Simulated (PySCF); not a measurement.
SMILES F[C]F (CF2), triplet (an excited state: the ground state is a singlet) (PBE0/def2-SVP optimised geometry):

```
3

F      0.979    -0.566     0.000
C     -0.327    -0.566     0.000
F     -0.979     0.566     0.000
```

Computed with unrestricted PBE0/def2-TZVP (PySCF).

Q: What are the frontier orbital energies (α orbitals alone; a β orbital can be the lowest empty one) and the dipole moment?

A: HOMO-2 -13.18 eV, HOMO-1 -10.09 eV, HOMO -6.11 eV, LUMO 2.65 eV, LUMO+1 3.51 eV; dipole moment 0.33 D.

On the same geometry PySCF with unrestricted PBE/def2-TZVP gives HOMO-2 -11.04 eV, HOMO-1 -8.14 eV, HOMO -4.28 eV, LUMO 1.54 eV, LUMO+1 2.54 eV; dipole moment 0.15 D.

Meta-Löwdin charges at PBE0/def2-TZVP: F1 -0.19, C2 0.38, F3 -0.19.
